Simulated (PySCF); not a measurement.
C4H7Cl2N.
SMILES with atom numbers: `[H]/[N:3]=[C:2](/[CH3:1])[CH2:4][CH:5]([Cl:6])[Cl:7]` (hydrogens: H8, H9, H10 on C1; H11 on N3; H12, H13 on C4; H14 on C5)

Computed geometry: GFN2-xTB, gas phase.

(1) List the bond lengths, angles and torsions at this level.

Results:

(1) 
```json
{"bond": "C1–C2", "length (Å)": "1.490", "order": "single"}
{"bond": "C2=N3", "length (Å)": "1.254", "order": "double"}
{"bond": "C2–C4", "length (Å)": "1.527", "order": "single"}
{"bond": "C4–C5", "length (Å)": "1.518", "order": "single"}
{"bond": "C5–Cl6, C5–Cl7", "length (Å)": "1.783", "order": "single"}
{"bond": "C1–H8, C1–H9, C1–H10", "length (Å)": "1.088", "order": "single"}
{"bond": "N3–H11", "length (Å)": "1.018", "order": "single"}
{"bond": "C4–H12, C4–H13", "length (Å)": "1.092", "order": "single"}
{"bond": "C5–H14", "length (Å)": "1.093", "order": "single"}
```

Bonds in one row agree within 0.01 Å and their mean is given. Orders are formal, as drawn. A selection of angles:
```json
{"angle": "C2–C1–H8", "degrees": "109.7"}
{"angle": "H8–C1–H9", "degrees": "108.1"}
{"angle": "H8–C1–H10", "degrees": "109.8"}
{"angle": "C1–C2–N3", "degrees": "119.5"}
{"angle": "C1–C2–C4", "degrees": "115.9"}
{"angle": "N3–C2–C4", "degrees": "124.6"}
{"angle": "C2–N3–H11", "degrees": "116.1"}
{"angle": "C2–C4–C5", "degrees": "110.0"}
{"angle": "C2–C4–H12", "degrees": "109.3"}
{"angle": "C2–C4–H13", "degrees": "111.0"}
{"angle": "C5–C4–H12", "degrees": "108.0"}
{"angle": "C5–C4–H13", "degrees": "109.6"}
{"angle": "H12–C4–H13", "degrees": "108.9"}
{"angle": "C4–C5–Cl6", "degrees": "110.9"}
{"angle": "C4–C5–H14", "degrees": "112.3"}
{"angle": "Cl6–C5–Cl7", "degrees": "108.8"}
{"angle": "Cl6–C5–H14", "degrees": "106.9"}
```

Torsions: C1–C2–C4–C5 -106° (anticlinal); C2–C4–C5–Cl6 67° (synclinal); H11–N3–C2–C1 180° (antiperiplanar). The mirror-image conformer, all signs reversed, is as good.

The 3 C–C bonds span 1.490 Å (C1–C2, drawn single) to 1.527 Å (C2–C4, drawn single), a spread of 0.037 Å. Of the pairs four or more bonds apart, Cl6···H8 is among the closest relative to their van der Waals radii: 2.83 Å, 96 % of the sum of Bondi's values.

Point group: C1 (no symmetry element, even within 0.4 Å). No frequency check. One conformer, not necessarily the lowest.

Cost: the PBE0/pcSseg-1 NMR shielding run behind this (14 atoms in its input) needed 34 s of wall time on one thread of Arm Neoverse N1, with a peak memory of 0.75 GiB. The host was shared with other jobs.
